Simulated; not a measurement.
Results of a calculation; reference values are marked as such.
Correlation energies from several functionals, in hartree. Species: Re [Xe] 4f14 5d5 6s2; Ra+ [Rn] 7s1. Code: a radial shooting solver on a logarithmic mesh with Libxc functionals. Model: non-relativistic Kohn-Sham, PBE, spin-polarised, spherical densities, point nucleus. Every spin shell is full or empty, so the densities are truly spherical. Functionals are evaluated on that one density, not self-consistently.

functional       Re      Ra+
PW92        -7.6678  -9.1478
VWN5        -7.7000  -9.1840
PZ          -7.6677  -9.1586
Chachiyo    -7.5774  -9.0514
PBE         -4.4751  -5.4054
P86         -5.0398  -6.0784
PW91        -4.8066  -5.7973
AM05        -7.2157  -8.6323
TPSS        -4.4725  -5.4012
revTPSS     -4.5136  -5.4459
r2SCAN      -4.5552  -5.4600

Of two timed runs behind this, the shorter took 0.44 s of wall time and the longer 0.46 s, on one thread (processor not recorded).
